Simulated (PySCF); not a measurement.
N-methyl-N-silylpropan-2-amine (C₄H₁₃NSi), SMILES CC(C)N(C)[SiH3]. Atoms are numbered in the order given.

```xyz
19

C     -1.7075    -1.2893     0.6321
C     -0.9900     0.0157     0.2670
C     -1.7229     0.7673    -0.8535
N      0.4339    -0.2027    -0.0245
C      0.7563    -1.0266    -1.1769
Si     1.6301     0.8707     0.6395
H     -2.7293    -1.0809     0.9862
H     -1.1620    -1.8182     1.4281
H     -1.7937    -1.9650    -0.2337
H     -1.0188     0.6575     1.1650
H     -1.7744     0.1647    -1.7747
H     -2.7568     1.0036    -0.5559
H     -1.2096     1.7116    -1.0935
H      1.8412    -1.2117    -1.2125
H      0.4708    -0.5708    -2.1459
H      0.2656    -2.0133    -1.1197
H      1.8130     2.1714    -0.0909
H      2.9477     0.1706     0.6173
H      1.2318     1.2070     2.0372
```

Geometry: B3LYP-D3(BJ)/def2-SVP. Other conformers were not sampled.

The numbers are results of M06-2X/def2-TZVP run with PySCF, not measurements.

ESP charges are fitted to the potential on shells at 1.4 to 2.0 van der Waals radii. Atomic charges (e):

```csv
atom,ESP fit,meta-Löwdin,Löwdin,IAO
C1,-0.71,-0.33,-0.29,-0.42
C2,0.56,0.05,-0.36,0.02
C3,-0.61,-0.34,-0.30,-0.42
N4,-0.24,-0.46,-0.01,-0.54
C5,-0.44,-0.22,-0.34,-0.29
Si6,0.19,0.62,0.19,0.78
H7,0.17,0.11,0.13,0.14
H8,0.16,0.11,0.13,0.14
H9,0.19,0.10,0.12,0.13
H10,0.01,0.10,0.15,0.13
H11,0.16,0.10,0.12,0.13
H12,0.15,0.11,0.13,0.14
H13,0.15,0.11,0.13,0.14
H14,0.17,0.11,0.12,0.14
H15,0.14,0.09,0.11,0.11
H16,0.14,0.10,0.11,0.13
H17,-0.07,-0.14,-0.05,-0.17
H18,-0.04,-0.11,-0.04,-0.14
H19,-0.07,-0.11,-0.04,-0.14
```

Computed Mayer and Wiberg (Löwdin basis) orders of the bonds:
| bond | Mayer | Wiberg |
|---|---|---|
| C1–C2 | 0.97 | 1.23 |
| C2–C3 | 0.96 | 1.23 |
| C2–N4 | 0.91 | 1.23 |
| N4–C5 | 0.93 | 1.34 |
| N4–Si6 | 1.15 | 1.33 |
| C1–H7 | 0.97 | 0.90 |
| C1–H8 | 0.98 | 0.90 |
| C1–H9 | 0.96 | 0.90 |
| C2–H10 | 0.98 | 0.79 |
| C3–H11 | 0.96 | 0.90 |
| C3–H12 | 0.97 | 0.90 |
| C3–H13 | 0.97 | 0.90 |
| C5–H14 | 0.97 | 0.91 |
| C5–H15 | 0.96 | 0.92 |
| C5–H16 | 0.96 | 0.91 |
| Si6–H17 | 0.94 | 0.96 |
| Si6–H18 | 0.96 | 0.95 |
| Si6–H19 | 0.96 | 0.95 |
